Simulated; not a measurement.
Reactions of ClGeH$_{3}$O$_{3}$, SMILES `[OH][Ge]([OH])([OH])[Cl]`.

Isolated molecules relaxed with PBE0-D4/def2-TZVP; ΔE leaves out vibrations. CCSD(T)/CBS is the MP2 limit (def2-TZVPP, def2-QZVPP) plus CCSD(T) − MP2 in def2-TZVPP, frozen cores. This one scheme is used for every species. Double bonds are as drawn, so ΔE can hold a change between cis and trans. Functionals use def2-TZVPP. For Ga, Ge, Se, Ti outer-core shells are correlated without core-valence functions, which leaves a few kJ/mol of doubt a bond. Scalar relativity is left out up to krypton. Each species was taken in one conformer, which may not be the lowest.

| reaction | PBE0-D4 (kJ/mol) |
| --- | --- |
| `[OH][Ge]([OH])([OH])[Cl]` + `[CH3][AlH][SiH2][SeH]` → `[CH3][Ge]([OH])([OH])[Cl]` + `[OH][AlH][SiH2][SeH]` | -108 |
| `[OH][Ge]([OH])([OH])[Cl]` + `[F][Ti]([F])([SH])[SH]` → `[OH][Ge]([OH])([SH])[Cl]` + `[OH][Ti]([F])([F])[SH]` | -46 |
| `[OH][Ge]([OH])([OH])[Cl]` + `[SiH3][Ga]([Cl])[Cl]` → `[OH][Ge]([OH])([OH])[SiH3]` + `[Cl][Ga]([Cl])[Cl]` | -10 |
| `[OH][Ge]([OH])([OH])[Cl]` + `C[O][Al]([CH3])[OH]` → `[OH][GeH]([OH])[OH]` + `C[O][Al]([OH])[CH2]Cl` | 153 |
| `[OH][Ge]([OH])([OH])[Cl]` + `[SiH3][SiH2]S` → `[OH][Ge]([OH])([SiH3])[Cl]` + `O[SiH2]S` | -75 |
| `[OH][Ge]([OH])([OH])[Cl]` + `[SiH3]/C=C/[SiH3]` → `[OH][GeH]([OH])[Cl]` + `O[SiH2]/C=C/[SiH3]` | -50 |
| `[OH][Ge]([OH])([OH])[Cl]` + `[SH][Ge]([Cl])([Cl])[Cl]` → `[OH][Ge]([OH])([SH])[Cl]` + `[OH][Ge]([Cl])([Cl])[Cl]` | 6 |
| `[OH][Ge]([OH])([OH])[Cl]` + `CNCF` → `[OH][GeH]([OH])[Cl]` + `CNC(O)F` | 77 |
| `[OH][Ge]([OH])([OH])[Cl]` + `O[SiH](F)[O][GeH3]` → `[OH][Ge]([OH])([F])[Cl]` + `O[SiH](O)[O][GeH3]` | 23 |
| `[OH][Ge]([OH])([OH])[Cl]` + `OCC#CF` → `[OH][Ge]([OH])([F])[Cl]` + `OC#CCO` | -69 |

(1) Give the CCSD(T)/CBS values in the same order. (Best estimate.)

Largest T1 diagnostic: 0.026, for `[F][Ti]([F])([SH])[SH]`, so its coupled-cluster energy is less sure.

## Answers

(1) Computed: -114, -40, -14, 150, -80, -51, 7, 85, 26, -66 kJ/mol.

Wall times of runs on species here (4 to 13 atoms): PBE0-D4/def2-TZVPP single point (28 runs), 1.8 to 6 s each on 2 to 4 threads, plus one NVIDIA H100 GPU for one of the runs; PBE0-D4/def2-TZVP vibrational analysis (21 runs), 37 s to 3.6 min each on 2 to 4 threads, plus one NVIDIA H100 GPU for 2 of the runs. They ran on various AMD EPYC, Arm Neoverse and Intel Xeon processors (where recorded). Some hosts and some GPUs were shared with other jobs. The program was a development build.
